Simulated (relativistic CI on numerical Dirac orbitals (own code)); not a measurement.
Cf XII: computed level list

Computed by Dirac-Coulomb-Breit CI, separate exchange-only KLI orbitals for each configuration, a model potential for QED, unscaled Slater integrals (own radial code, finite nucleus).

Configuration list (outside the closed core [Xe] 4f14 5d10 6s2): 5f⁵6p², 5f⁶7s. The list is cut by size and lacks configurations that can hold low levels.

| No. | Configuration | Term | J | E (cm⁻¹) | % | Landé g | jj configuration (%) |
| --- | --- | --- | --- | --- | --- | --- | --- |
| 1 | 5f⁵6p² | ⁶H° | 5/2 | 0.0 | 36 | 0.462 | 5f5/2^5 6p1/2^2 (64) |
| 2 | 5f⁵6p² | ⁶H° | 7/2 | 10047.5 | 35 | 0.874 | 5f5/2^4 5f7/2 6p1/2^2 (73) |
| 3 | 5f⁵6p² | ⁶F° | 5/2 | 16190.3 | 17 | 1.066 | 5f5/2^4 5f7/2 6p1/2^2 (57) |
| 4 | 5f⁵6p² | ⁶F° | 3/2 | 17206.5 | 31 | 0.932 | 5f5/2^4 5f7/2 6p1/2^2 (79) |
| 5 | 5f⁵6p² | ⁶H° | 9/2 | 18113.4 | 28 | 1.064 | 5f5/2^3 5f7/2^2 6p1/2^2 (54) |
| 6 | 5f⁵6p² | ⁶F° | 1/2 | 18698.6 | 42 | -0.550 | 5f5/2^4 5f7/2 6p1/2^2 (59) |
| 7 | 5f⁵6p² | ⁶H° | 11/2 | 24049.9 | 21 | 1.151 | 5f5/2^3 5f7/2^2 6p1/2^2 (42) |
| 8 | 5f⁵6p² | ⁶F° | 7/2 | 24760.1 | 21 | 1.299 | 5f5/2^3 5f7/2^2 6p1/2^2 (48) |
| 9 | 5f⁵6p² | ⁶H° | 13/2 | 28202.2 | 18 | 1.167 | 5f5/2^4 5f7/2 6p1/2^2 (44) |
| 10 | 5f⁵6p² | ⁴M° | 15/2 | 28232.2 | 14 | 1.059 | 5f5/2^4 5f7/2 6p1/2^2 (82) |
| 11 | 5f⁵6p² | ⁶F° | 9/2 | 31701.2 | 21 | 1.350 | 5f5/2^3 5f7/2^2 6p1/2^2 (39) |
| 12 | 5f⁵6p² | ⁶F° | 5/2 | 33820.5 | 15 | 1.028 | 5f5/2^3 5f7/2^2 6p1/2^2 (66) |
| 13 | 5f⁵6p² | ⁶F° | 11/2 | 37351.7 | 23 | 1.284 | 5f5/2^4 5f7/2 6p1/2^2 (38) |
| 14 | 5f⁵6p² | ⁶H° | 15/2 | 37681.7 | 19 | 1.092 | 5f5/2^3 5f7/2^2 6p1/2^2 (73) |
| 15 | 5f⁵6p² | ⁴F° | 3/2 | 38354.6 | 33 | 0.590 | 5f5/2^3 5f7/2^2 6p1/2^2 (75) |
| 16 | 5f⁵6p² | ⁴I° | 9/2 | 39184.0 | 31 | 0.864 | 5f5/2^3 5f7/2^2 6p1/2^2 (56) |
| 17 | 5f⁵6p² | ⁴L° | 13/2 | 39834.3 | 24 | 0.970 | 5f5/2^3 5f7/2^2 6p1/2^2 (45) |
| 18 | 5f⁵6p² | ⁴P° | 5/2 | 39982.7 | 14 | 1.360 | 5f5/2^3 5f7/2^2 6p1/2^2 (54) |
| 19 | 5f⁵6p² | ⁴K° | 11/2 | 40042.0 | 23 | 1.006 | 5f5/2^3 5f7/2^2 6p1/2^2 (49) |
| 20 | 5f⁵6p² | ⁴G° | 7/2 | 44022.8 | 17 | 1.029 | 5f5/2^3 5f7/2^2 6p1/2^2 (62) |
| 21 | 5f⁵6p² | ⁴M° | 17/2 | 45376.0 | 23 | 1.010 | 5f5/2^3 5f7/2^2 6p1/2^2 (94) |
| 22 | 5f⁵6p² | ⁴D° | 1/2 | 45439.0 | 36 | 0.398 | 5f5/2^3 5f7/2^2 6p1/2^2 (56) |
| 23 | 5f⁵6p² | ⁶P° | 3/2 | 45733.3 | 26 | 2.039 | 5f5/2^3 5f7/2^2 6p1/2^2 (61) |
| 24 | 5f⁵6p² | ⁴H° | 7/2 | 50194.7 | 26 | 0.871 | 5f5/2^3 5f7/2^2 6p1/2^2 (45) |
| 25 | 5f⁵6p² | ⁴G° | 9/2 | 50518.7 | 16 | 1.057 | 5f5/2^3 5f7/2^2 6p1/2^2 (82) |
| 26 | 5f⁵6p² | ⁴L° | 15/2 | 50727.7 | 21 | 1.002 | 5f5/2^3 5f7/2^2 6p1/2^2 (79) |
| 27 | 5f⁵6p² | ⁴I° | 9/2 | 51853.9 | 19 | 1.023 | 5f5/2^4 5f7/2 6p1/2^2 (43) |
| 28 | 5f⁵6p² | ⁴M° | 19/2 | 52337.0 | 20 | 1.059 | 5f5/2^3 5f7/2^2 6p1/2^2 (75) |
| 29 | 5f⁵6p² | ⁴H° | 11/2 | 52998.3 | 15 | 1.104 | 5f5/2^3 5f7/2^2 6p1/2^2 (61) |
| 30 | 5f⁵6p² | ⁴G° | 5/2 | 53124.5 | 20 | 0.862 | 5f5/2^3 5f7/2^2 6p1/2^2 (48) |
| 31 | 5f⁵6p² | ⁴K° | 13/2 | 54104.3 | 22 | 0.951 | 5f5/2^3 5f7/2^2 6p1/2^2 (72) |
| 32 | 5f⁵6p² | ⁴M° | 21/2 | 55191.4 | 27 | 1.077 | 5f5/2^3 5f7/2^2 6p1/2^2 (83) |
| 33 | 5f⁵6p² | ⁶P° | 7/2 | 55783.0 | 21 | 1.524 | 5f5/2^3 5f7/2^2 6p1/2^2 (54) |
| 34 | 5f⁵6p² | ⁴I° | 15/2 | 56191.0 | 13 | 1.096 | 5f5/2^2 5f7/2^3 6p1/2^2 (45) |
| 35 | 5f⁵6p² | ²M° | 17/2 | 56334.9 | 18 | 1.020 | 5f5/2^3 5f7/2^2 6p1/2^2 (86) |
| 36 | 5f⁵6p² | ⁴D° | 5/2 | 56425.4 | 13 | 1.357 | 5f5/2^3 5f7/2^2 6p1/2^2 (50) |
| 37 | 5f⁵6p² | ⁴I° | 13/2 | 57235.1 | 18 | 1.095 | 5f5/2^3 5f7/2^2 6p1/2^2 (80) |
| 38 | 5f⁵6p² | ⁴I° | 11/2 | 58139.4 | 21 | 0.962 | 5f5/2^2 5f7/2^3 6p1/2^2 (65) |
| 39 | 5f⁵6p² | ⁴D° | 3/2 | 58369.7 | 17 | 1.281 | 5f5/2^4 5f7/2 6p1/2^2 (42) |
| 40 | 5f⁵6p² | ⁴L° | 13/2 | 59546.9 | 13 | 1.053 | 5f5/2^3 5f7/2^2 6p1/2^2 (42) |
| 41 | 5f⁵6p² | ⁴G° | 9/2 | 59867.9 | 13 | 1.083 | 5f5/2^3 5f7/2^2 6p1/2^2 (50) |
| 42 | 5f⁵6p² | ⁴G° | 5/2 | 60836.1 | 27 | 0.923 | 5f5/2^3 5f7/2^2 6p1/2^2 (46) |
| 43 | 5f⁵6p² | ⁴G° | 7/2 | 60940.6 | 21 | 1.028 | 5f5/2^3 5f7/2^2 6p1/2^2 (56) |
| 44 | 5f⁵6p² | ⁴K° | 11/2 | 61340.5 | 15 | 1.049 | 5f5/2^4 5f7/2 6p1/2^2 (38) |
| 45 | 5f⁵6p² | ⁴H° | 7/2 | 62941.6 | 13 | 1.119 | 5f5/2^2 5f7/2^3 6p1/2^2 (49) |
| 46 | 5f⁵6p² | ⁴F° | 3/2 | 63757.0 | 13 | 1.385 | 5f5/2^3 5f7/2^2 6p1/2^2 (72) |
| 47 | 5f⁵6p² | ⁴D° | 7/2 | 64128.4 | 16 | 1.341 | 5f5/2^3 5f7/2^2 6p1/2^2 (57) |
| 48 | 5f⁵6p² | ⁴G° | 11/2 | 64973.6 | 19 | 1.104 | 5f5/2^3 5f7/2^2 6p1/2^2 (53) |
| 49 | 5f⁵6p² | ⁴F° | 9/2 | 64998.1 | 14 | 1.069 | 5f5/2^3 5f7/2^2 6p1/2^2 (56) |
| 50 | 5f⁵6p² | ⁴K° | 17/2 | 65536.1 | 24 | 1.098 | 5f5/2^2 5f7/2^3 6p1/2^2 (90) |
| 51 | 5f⁵6p² | ⁴G° | 5/2 | 65597.9 | 26 | 0.828 | 5f5/2^2 5f7/2^3 6p1/2^2 (46) |
| 52 | 5f⁵6p² | ⁴D° | 3/2 | 65801.0 | 22 | 1.193 | 5f5/2^2 5f7/2^3 6p1/2^2 (50) |
| 53 | 5f⁵6p² | ⁴I° | 15/2 | 66359.5 | 21 | 1.084 | 5f5/2^3 5f7/2^2 6p1/2^2 (77) |
| 54 | 5f⁵6p² | ⁴G° | 9/2 | 67503.8 | 15 | 1.064 | 5f5/2^2 5f7/2^3 6p1/2^2 (46) |
| 55 | 5f⁵6p² | ⁴P° | 1/2 | 68129.9 | 33 | 1.952 | 5f5/2^2 5f7/2^3 6p1/2^2 (78) |
| 56 | 5f⁵6p² | ⁴F° | 5/2 | 68260.5 | 18 | 1.063 | 5f5/2^3 5f7/2^2 6p1/2^2 (64) |
| 57 | 5f⁵6p² | ⁴K° | 15/2 | 68737.0 | 21 | 1.051 | 5f5/2^2 5f7/2^3 6p1/2^2 (92) |
| 58 | 5f⁵6p² | ⁴M° | 19/2 | 69755.0 | 19 | 1.056 | 5f5/2^2 5f7/2^3 6p1/2^2 (81) |
| 59 | 5f⁵6p² | ⁴I° | 11/2 | 69794.8 | 18 | 1.049 | 5f5/2^3 5f7/2^2 6p1/2^2 (58) |
| 60 | 5f⁵6p² | ⁴H° | 9/2 | 71431.0 | 16 | 1.074 | 5f5/2^2 5f7/2^3 6p1/2^2 (55) |
| 61 | 5f⁵6p² | ⁴H° | 13/2 | 71796.1 | 16 | 1.067 | 5f5/2^3 5f7/2^2 6p1/2^2 (67) |
| 62 | 5f⁵6p² | ⁴F° | 7/2 | 72021.5 | 14 | 1.093 | 5f5/2^2 5f7/2^3 6p1/2^2 (49) |
| 63 | 5f⁵6p² | ⁴F° | 9/2 | 72803.0 | 16 | 1.111 | 5f5/2^2 5f7/2^3 6p1/2^2 (56) |
| 64 | 5f⁵6p² | ⁴L° | 19/2 | 72835.3 | 19 | 1.055 | 5f5/2^2 5f7/2^3 6p1/2^2 (90) |
| 65 | 5f⁵6p² | ²O° | 21/2 | 73222.2 | 20 | 1.038 | 5f5/2^2 5f7/2^3 6p1/2^2 (74) |
| 66 | 5f⁵6p² | ⁴G° | 11/2 | 73735.9 | 17 | 1.091 | 5f5/2^3 5f7/2^2 6p1/2^2 (46) |
| 67 | 5f⁵6p² | ⁴F° | 7/2 | 74101.0 | 19 | 1.200 | 5f5/2^2 5f7/2^3 6p1/2^2 (49) |
| 68 | 5f⁵6p² | ⁴H° | 13/2 | 75598.2 | 18 | 1.091 | 5f5/2^2 5f7/2^3 6p1/2^2 (66) |
| 69 | 5f⁵6p² | ²F° | 5/2 | 75676.4 | 16 | 1.036 | 5f5/2^2 5f7/2^3 6p1/2^2 (53) |
| 70 | 5f⁵6p² | ²M° | 17/2 | 75736.7 | 22 | 1.011 | 5f5/2^2 5f7/2^3 6p1/2^2 (85) |

Energies count from the lowest computed level; ° marks odd parity. Filled j subshells are mostly left out of the jj labels.

The mean weight of the leading LS term, summed over parents, in these 70 levels is 21 %, and that of the leading jj configuration (from the same eigenvectors) 61 %, so jj coupling describes them better and the LS labels are nominal.

At this charge energies of transitions that change n are usually good to better than 1 %, and those within a shell (Δn = 0) to a few per cent. Terms inside the open d or f shell come out 10 to 20 % too wide with unscaled integrals. Levels and lines within the n = 5 or 6 shells can be off by up to 10 % or somewhat more, and those that change n by about 2 %, since core polarisation is missing.

LS names give the leading component of a level, which can be under half, so a name can repeat, a term be missing and a line seem to break the LS rules.

Time and hardware: the calculation behind this took 5.9 s of wall time on one thread (processor not recorded).
